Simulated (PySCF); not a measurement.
Trends in electronic spectra. Computed with PySCF 2.14.0, density-fitted response routines, TDDFT PBE0/def2-SVPD, vertical, gas phase, core orbitals frozen in the response. Geometries: GFN2-xTB; one conformer of each isolated species. Triplets are in the Tamm–Dancoff approximation. Ions are computed without counter-ions or solvent.

Problem. Rank by computed lowest singlet excitation energy, highest first.
A. `CCCCC#[N+]C`
B. `[C@@H](C=O)(C(F)(F)F)CC`
C. `C=C(C)C1=CC1=C`
D. `C=C[C@H]1CCC[NH2+]1`
E. `CC#CCC(Cl)(Cl)Cl`
F. `C#CC1=C[C@H]1CC`

Solution. D (6.68 eV), A (6.44 eV), E (5.78 eV), F (4.64 eV), B (4.27 eV), C (3.61 eV).

```tsv
SMILES	S1 (eV)	HOMO (eV)	α (au)	gap (eV)	f (S1)	T1 (eV)	S1 mainly
C=C[C@H]1CCC[NH2+]1	6.68	-12.11	70.6	7.79	0.014	4.55	H→L (88%)
CCCCC#[N+]C	6.44	-13.08	78.2	7.44	0.002	5.98	H→L (56%)
CC#CCC(Cl)(Cl)Cl	5.78	-7.69	101.1	6.87	0.000	5.24	H→L (92%)
C#CC1=C[C@H]1CC	4.64	-6.89	83.0	5.68	0.000	3.03	H-1→L (98%)
CC[C@H](C=O)C(F)(F)F	4.27	-8.09	64.7	6.65	0.000	3.61	H→L (98%)
C=C(C)C1=CC1=C	3.61	-5.87	87.9	4.41	0.098	2.47	H→L (96%)
```

H and L stand for HOMO and LUMO.

Timing: 6 timed runs behind this (TDDFT PBE0/def2-SVPD; inputs of 13 to 19 atoms) took 21 s to 2.2 min of wall time each (median 37 s), on one thread of various Arm Neoverse and Intel Xeon processors (where recorded). Some hosts were shared with other jobs.
